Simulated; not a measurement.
Rn46+, 40 electrons, occupied as [Kr] 4d4.

Calculated with a radial shooting solver on a logarithmic mesh with Libxc functionals: Dirac Kohn-Sham, LB94 model potential, spin-unpolarised, spherical densities, finite nucleus; open shells fill j = l - 1/2 first; Fermi nuclear charge, rms radius 5.6915 fm.

Energy parts (eV):
| part | energy |
|---|---|
| kinetic | 723520.64 |
| electron-nucleus | -1445885.31 |
| Hartree | 128034.52 |
(The LB94 potential has no energy functional, so no total or exchange-correlation energy is given.)

Orbitals (lengths in bohr, moments of r in powers of bohr; <r^-3> diverges for s and p1/2):
| orbital | occ. | eigenvalue (eV) | <1/r> | <r^-3> | <r^4> | <r^2> |
|---|---|---|---|---|---|---|
| 1s1/2 | 2 | -100921.7 | 109.3 | - | 2.772e-07 | 0.0003146 |
| 2s1/2 | 2 | -20231.28 | 27.28 | - | 0.00003871 | 0.004678 |
| 2p1/2 | 2 | -19575.55 | 27.28 | - | 0.00002248 | 0.003260 |
| 2p3/2 | 4 | -16803.57 | 21.13 | 27880 | 0.00003847 | 0.004429 |
| 3s1/2 | 2 | -6617.201 | 10.08 | - | 0.001325 | 0.02970 |
| 3p1/2 | 2 | -6320.207 | 10.00 | - | 0.001130 | 0.02678 |
| 3p3/2 | 4 | -5679.478 | 8.399 | 6893 | 0.001643 | 0.03259 |
| 3d3/2 | 4 | -5198.898 | 8.287 | 1218 | 0.001045 | 0.02457 |
| 3d5/2 | 6 | -5063.675 | 7.942 | 973.0 | 0.001165 | 0.02612 |
| 4s1/2 | 2 | -3007.247 | 4.730 | - | 0.02047 | 0.1212 |
| 4p1/2 | 2 | -2876.629 | 4.662 | - | 0.02004 | 0.1188 |
| 4p3/2 | 4 | -2673.489 | 4.101 | 2244 | 0.02667 | 0.1377 |
| 4d3/2 | 4 | -2466.597 | 3.992 | 393.8 | 0.02449 | 0.1293 |
| 4d5/2 | 0 | -2424.052 | 3.872 | 310.2 | 0.02640 | 0.1345 |
| 5s1/2 | 0 | -1724.419 | 2.705 | - | 0.1688 | 0.3550 |
| 5p1/2 | 0 | -1661.997 | 2.665 | - | 0.1735 | 0.3583 |
| 5p3/2 | 0 | -1573.147 | 2.425 | 1003 | 0.2157 | 0.4002 |

The highest occupied level is 4d3/2 at -2466.6 eV. For comparison, the ionisation energy in NIST's Atomic Spectra Database is 2467 eV (theoretical). In exact Kohn-Sham theory the highest level is minus the ionisation energy, but local and semilocal functionals leave it too shallow, through self-interaction and a potential that decays too fast; potentials with the right tail come closer.

Beside tabulated values, note that spin-unpolarised runs miss the spin-polarisation part of the exchange energy of open shells.

The run behind this took 0.13 s on one thread (processor not recorded).
